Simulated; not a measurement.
Reactions of CH₃F₃SSi (`FC(F)(F)S[SiH3]`).

Computed with an electronic-structure code on PBE0-D4/def2-TZVP structures; ΔE is electronic, products minus reactants. CCSD(T)/CBS adds triple-zeta CCSD(T) − MP2 to the extrapolated MP2 energy (def2 sets, frozen cores). This one scheme is used for every species, atoms too. For atomizations the MP2-based limit and the directly extrapolated one differ by several kJ/mol either way, and by 10 to 25 for some Ge, Se and Sn compounds, so smaller differences from it don't rank the levels. DFT in def2-TZVPP. B3LYP here is the variant with VWN-RPA as its local correlation; programs differ in this. Open shells (•) are unrestricted, without spin–orbit coupling. Spin–orbit coupling would lower the free atoms: a little for C, F, S, Si. Each species was taken in one conformer, which may not be the lowest.

| reaction | HF/CBS(def2) (eV) | CCSD/CBS(def2) (eV) | PBE-D4 (eV) | B3LYP-D4 (eV) | CCSD(T)/CBS(def2) (eV) |
| --- | --- | --- | --- | --- | --- |
| `FC(F)(F)S[SiH3]` + `NC(O)=S` → `OC(=S)N[SiH3]` + `FC(F)(F)S` | -0.01 | -0.02 | 0.08 | 0.01 | -0.02 |
| `FC(F)(F)S[SiH3]` → C• + 3 F• + 3 H• + S• + Si• | 21.99 | 31.27 | 32.93 | 31.66 | 31.93 |
| `FC(F)(F)S[SiH3]` + `C[SiH](F)S` → `C[SiH](F)S[SiH3]` + `FC(F)(F)S` | -0.06 | -0.07 | -0.06 | -0.06 | -0.07 |
| `FC(F)(F)S[SiH3]` → `F[Si](F)(F)CS` | -5.93 | -5.98 | -5.24 | -5.63 | -5.90 |

Largest T1 diagnostic: 0.016, for `NC(O)=S`.

Wall times of runs on species here (6 to 12 atoms): PBE-D4/def2-TZVPP single point (7 runs), 1.2 to 2.7 s each; B3LYP-D4/def2-TZVPP single point (7 runs), 1.9 to 5.5 s each; PBE0-D4/def2-TZVP relaxation (7 runs), 13 to 37 s each; CCSD(T)/def2-TZVPP single point (7 runs), 29 s to 3.9 min each. They ran on 2 to 4 threads of various Arm Neoverse and Intel Xeon processors (where recorded). Some hosts were shared with other jobs. The program was a development build.
